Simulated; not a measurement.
Cu(NCMe)(OMe) (C3H6CuNO), relaxed as a singlet with RKS r2SCAN-D4/def2-SVP, starting from the GFN2-xTB geometry. Force threshold 0.02 eV/Å.

The relaxation made no stability test and no search for a lower SCF solution.

Start:

```xyz
12

Cu   -0.284    0.634   -0.537
N    -0.202   -0.247    0.898
C    -0.148   -0.761    1.933
C    -0.065   -1.422    3.196
H    -0.554   -0.816    3.959
H     0.981   -1.564    3.469
H    -0.556   -2.393    3.142
O    -0.339    1.512   -1.986
C     0.183    1.301   -3.245
H     1.284    1.260   -3.234
H    -0.118    2.131   -3.900
H    -0.183    0.363   -3.693
```

```
step  energy (eV)  largest force component (eV/Å)  SCF passes
   1  -51371.0212                           1.346          19
   2  -51371.1532                           1.367          24
   3  -51371.2156                           0.336          24
   4  -51371.2215                           0.114          24
   5  -51371.2237                           0.067          23
   6  -51371.2257                           0.056          22
   7  -51371.2264                           0.025          23
   8  -51371.2265                           0.034          23
   9  -51371.2266                           0.013          24
```

Force components are those of the run's own axes.

End:

Cartesian coordinates in Å:
```
Cu -0.2744 0.6971 -0.5719
N -0.1979 -0.1687 0.9859
C -0.1385 -0.7499 1.9965
C -0.0632 -1.4685 3.2492
H -0.5509 -0.8890 4.0485
H 0.9876 -1.6392 3.5315
H -0.5680 -2.4438 3.1653
O -0.4071 1.6166 -2.0721
C 0.1718 1.3209 -3.2905
H 1.2871 1.2798 -3.2687
H -0.0877 2.0962 -4.0458
H -0.1589 0.3485 -3.7280
```

By distances, no bond broke or formed. The bond that changes most is Cu1–N2, from 1.69 to 1.78 Å (atoms count from 1).

No frequencies were taken in this run, so the end may be a saddle point.

Run time 18 s (4 threads of Arm Neoverse V2 on a shared host).
